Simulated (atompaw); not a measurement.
**molybdenum: PAW (atompaw) pseudisation with LDA (PW92), scalar-relativistic reference atom.**

| Item | Value |
| --- | --- |
| Element | Mo (Z = 42) |
| Generator | atompaw 4.2.0.5 |
| Type | PAW |
| Functional | LDA (PW92) |
| Relativity | scalar-relativistic |
| Frozen core | [Kr] |
| Valence charge | 6 |
| Reference configuration | 4d4 5s0 5p0 (charge +2) |
| Partial waves | 5s (bound, empty): rc 2.95 bohr; 5s channel at -0.45 Ry: rc 2.95 bohr; 5p (bound, empty): rc 2.95 bohr; 5p channel at -0.15 Ry: rc 2.90 bohr; 4d (bound): rc 2.95 bohr; 4d channel at 3.75 Ry: rc 2.45 bohr |
| Local potential | troulliermartins scheme with l = 3 at 0 Ry, radius 2.90 bohr |
| Core correction | smooth core density matched at 2.40 bohr |
| Augmentation charge | gaussian compensation charge, radius 2.20 bohr; PAW radius 2.95 bohr; waves and projectors: custom polynom vanderbiltortho |

All-electron outer shells of the reference configuration (LDA (PW92), scalar-relativistic, ld1.x):

```csv
shell,level (eV),outermost node (bohr),outermost maximum (bohr)
4p,-56.90,0.52,1.06
4d,-21.06,0.53,1.35
5s,-18.00,1.32,2.59
5p,-12.82,1.49,3.08
```

Calculated quality:

```json
{"Cutoffs needed": "10 Ry and 18 Ry (the cutoffs (Ry, on a coarse ladder) from which the occupation-weighted sum of valence levels, in a spherical-Bessel basis at the reference potential, stays within 10 and 1 mRy of its value at 400 Ry)", "Ghost test": "ghost states, extra bound levels that the all-electron valence spectrum of the same l lacks: s at -1095.9 eV, p at -32.5 eV; a true bound ghost makes a file unfit for plane-wave use (spherical-Bessel basis up to 400 Ry, 20 bohr box)", "Lowest eigenvalue of the overlap operator": "0.01 (s channel)", "Overlap eigenvalues printed by atompaw (projector basis)": "0.00336, 0.172, 0.644, 553, 1.76e+03, 2.72e+03", "Share of each valence orbital outside the PAW sphere": "5s 44 %, 5p 66 %, 4d 7 %"}
```

Generation and tests took about 2.8 s on one core of a shared server CPU.
